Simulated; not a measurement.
Input:

Input:
```yaml
crystal:
  periodic: [false, false, false]
  atoms:
    - {symbol: Li, position_ang: [-1.20992950, -0.69939566, -1.04594388]}
    - {symbol: C, position_ang: [0.37372186, 0.21602865, 0.32307013]}
    - {symbol: H, position_ang: [0.76040696, -0.71883287, 0.71460086]}
    - {symbol: H, position_ang: [-0.30744477, 0.79479214, 0.93775102]}
    - {symbol: H, position_ang: [0.93449518, 0.72605576, -0.45294105]}
basis:
  gaussian:
    orbitals: def2-SVP
total_charge: 1
magnetization: {spin_polarized: true, initial_magnetization: 1}
correlation: {method: ccsdt_q, electrons: outside_noble_gas}
```

### Question
Which total energy does the run end on?

### Answer
-46.93822 Eh (CCSDT(Q)/def2-SVP). The basis has 38 functions.
